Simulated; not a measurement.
The gradient vanishes at this geometry of SbHF2.

```xyz
4

Sb    -0.5500     0.0000     0.0000
H      1.1809     0.0000     0.0000
F     -0.3154     2.0009     0.0000
F     -0.3154    -2.0009     0.0000
```
Charge 0, spin multiplicity 1.

Q: Minimum or saddle, according to PBE-D3(BJ)/def2-TZVP with def2 ECPs, restricted?

A: First-order saddle, 215i cm⁻¹. Harmonic wavenumbers (cm⁻¹): 215i, 178, 499, 500, 830, 1881. The lowest imaginary mode moves mainly H2. Stepping along it and relaxing lowers the energy by 32.2 kcal/mol: the bonds are kept, in a shape that is pyramidal, angles summing to 282° (that point against this one: F–Sb 1.93 against 2.01 Å; sorted bond angles differing by up to 70°), and the point group is then Cs (minimum). The finite-difference Hessian keeps the D3 coordination weights fixed.
